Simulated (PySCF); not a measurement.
Compound: In(OCMe2)Cl3, C3H6Cl3InO.
Geometry (PBE0-D3(BJ)/def2-SVP, Å), atoms numbered from 1 in this order:
```
atom  x, y, z in Å
In1   -0.500   -0.997   -2.304
O2    -0.447   -0.919   -0.060
C3    -0.007   -0.037    0.679
C4    -0.109   -0.215    2.153
C5     0.619    1.197    0.130
H6     0.894   -0.143    2.603
H7    -0.702    0.613    2.575
H8    -0.574   -1.177    2.398
H9    -0.110    1.692   -0.535
H10    1.464    0.898   -0.515
H11    0.959    1.889    0.909
Cl12   1.826   -0.842   -2.645
Cl13  -1.696    0.996   -2.668
Cl14  -1.635   -2.996   -2.675
```

The calculation used PBE0-D3(BJ)/def2-SVP geometry optimisation, gas phase, def2 core potentials past Kr (PySCF 2.14.0).

**Question.** Which atoms are bound to In1, and at what distances?

**Answer.** 4 atoms: O2 2.247 Å, Cl14 2.328 Å, Cl13 2.353 Å, Cl12 2.356 Å. The nearest atom not counted as bound is C3, at 3.17 Å.

**Question.** List the angles at In1.

**Answer.** 
```tsv
angle	degrees	distance of the outer atoms (Å)
Cl12–In1–Cl14	121.0	4.08
Cl13–In1–Cl14	117.0	3.99
Cl12–In1–Cl13	115.1	3.97
O2–In1–Cl14	101.6	3.54
O2–In1–Cl13	97.9	3.47
O2–In1–Cl12	96.9	3.44
```

**Question.** Describe the arrangement about In1 in numbers.

**Answer.** Angles from 96.9° to 121.0°; τ4 = (360° − α − β)/141° = 0.87 with α and β the two widest (0 for a square, 1 for a tetrahedron). The In–Cl distances aren't all alike: 2.328 to 2.356 Å.

**Question.** What are the other bond lengths?

**Answer.** O2–C3 1.232 Å; C3–C4, C3–C5 1.489 Å; C4–H6 and 5 like bonds 1.101 Å.

**Question.** Give some angles away from the centre.

**Answer.** In1–O2–C3 129.2°, O2–C3–C4 118.9°, O2–C3–C5 121.5°, C4–C3–C5 119.6°.

Point group: near Cs, missed by 0.15 Å at most; the miss may be what the optimiser left on a soft mode. Charge 0, singlet. Stationary, but not proved a minimum.

One conformer stands for the species.

Cost: the PBE0-D3(BJ)/def2-SVP geometry optimisation behind this (14 atoms in its input) took 2.8 min of wall time on one thread of Arm Neoverse V2, with a peak memory of 0.7 GiB. The host was shared with other jobs.
